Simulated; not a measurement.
Problem. Species: the bohrium ion Bh4+. Configuration: [Rn] 5f14 6d2.5 7d0.5 (fractional occupations, a model configuration). Calculated with a radial shooting solver on a logarithmic mesh with Libxc functionals: Dirac Kohn-Sham, exchange-only LDA, spin-unpolarised, spherical densities, finite nucleus; open shells are shared between the two j in proportion to 2j + 1; Fermi nuclear charge, rms radius 5.97 fm (estimated from 0.836 A^(1/3) + 0.57 fm).

Spin-orbit splittings of the eigenvalues, e(l+1/2) - e(l-1/2), with zeta = 2 splitting/(2l+1) and mean radii in bohr:

| shell | occ. | splitting (eV) | zeta (eV) | <r> j=l-1/2 | <r> j=l+1/2 |
|---|---|---|---|---|---|
| 2p | 6 | 8381 | 5588 | 0.03456 | 0.04706 |
| 3p | 6 | 2005 | 1337 | 0.1075 | 0.1298 |
| 3d | 10 | 362.2 | 144.9 | 0.1109 | 0.1171 |
| 4p | 6 | 560.6 | 373.7 | 0.2447 | 0.2862 |
| 4d | 10 | 94.81 | 37.93 | 0.2782 | 0.2896 |
| 4f | 14 | 27.34 | 7.811 | 0.2696 | 0.2750 |
| 5p | 6 | ? | ? | 0.5075 | 0.5920 |
| 5d | 10 | 22.44 | 8.975 | 0.6344 | 0.6614 |
| 5f | 14 | 4.117 | 1.176 | 0.8181 | 0.8394 |
| 6p | 6 | 28.59 | 19.06 | 1.137 | 1.369 |
| 6d | 2.5 | 2.452 | 0.9809 | 1.758 | 1.844 |
| 7d | 0.5 | 0.5523 | 0.2209 | 4.024 | 4.143 |

Estimate the 5p splitting.

Solution. 155.0 eV (zeta = 103.3 eV).

The calculation behind this took 0.29 s on one thread (processor not recorded).
